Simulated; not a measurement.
`C[CH2][Al]([OH])[O]C` and `CCB(O)OC` differ in one element.

PBE0-D4/def2-TZVP geometries, multiplicity 1. Each molecule was computed in one conformer, which needn't be the lowest.

| property | `C[CH2][Al]([OH])[O]C` |
| --- | --- |
| LUMO energy (B3LYP/def2-TZVPP) / eV | -0.26 |
| HOMO energy (PBE0/def2-TZVPP) / eV | -7.56 |
| size of the dipole moment (B3LYP/def2-TZVPP) / D | 1.25 |
| HOMO energy (B3LYP/def2-TZVPP) / eV | -7.35 |
| HOMO energy (PBE/def2-TZVPP) / eV | -6.16 |
| size of the dipole moment (ωB97M-V/def2-TZVPP) / D | 1.25 |

**Question.** What does the change do to each property? (Estimate.)

**Answer.** Computed: 
```tsv
property	`CCB(O)OC`	shift
LUMO energy (B3LYP/def2-TZVPP) / eV	0.55	0.81
HOMO energy (PBE0/def2-TZVPP) / eV	-8.39	-0.83
size of the dipole moment (B3LYP/def2-TZVPP) / D	1.68	0.43
HOMO energy (B3LYP/def2-TZVPP) / eV	-8.18	-0.83
HOMO energy (PBE/def2-TZVPP) / eV	-6.85	-0.69
size of the dipole moment (ωB97M-V/def2-TZVPP) / D	1.67	0.42
```

With PBE0 the HOMO falls by 0.83 eV and the LUMO rises by 0.84 eV, so the gap widens by about 1.67 eV. PBE moves the HOMO by -0.69 eV and ωB97M-V by -0.89 eV. Dipoles are sizes alone; their direction can turn.

B3LYP here is the variant with VWN-RPA as its local correlation; programs differ in this.

Positive LUMOs are unbound, so they and the gaps depend on the basis.

Wall-clock times of runs on species here (15 atoms): PBE0-D4/def2-TZVPP single point (2 runs), 3.1 to 4.1 s each; B97M-V/def2-TZVPP single point, 8 s; wB97M-V/def2-TZVPP single point (2 runs), 11 to 13 s each; PBE0-D4/def2-TZVP relaxation (2 runs), 17 to 36 s each; PBE0-D4/def2-TZVP vibrational analysis, 2.3 min. They ran on one NVIDIA H100 GPU, with 2 threads of AMD EPYC 7R13. The hosts and some GPUs were shared, and the program was a development build.
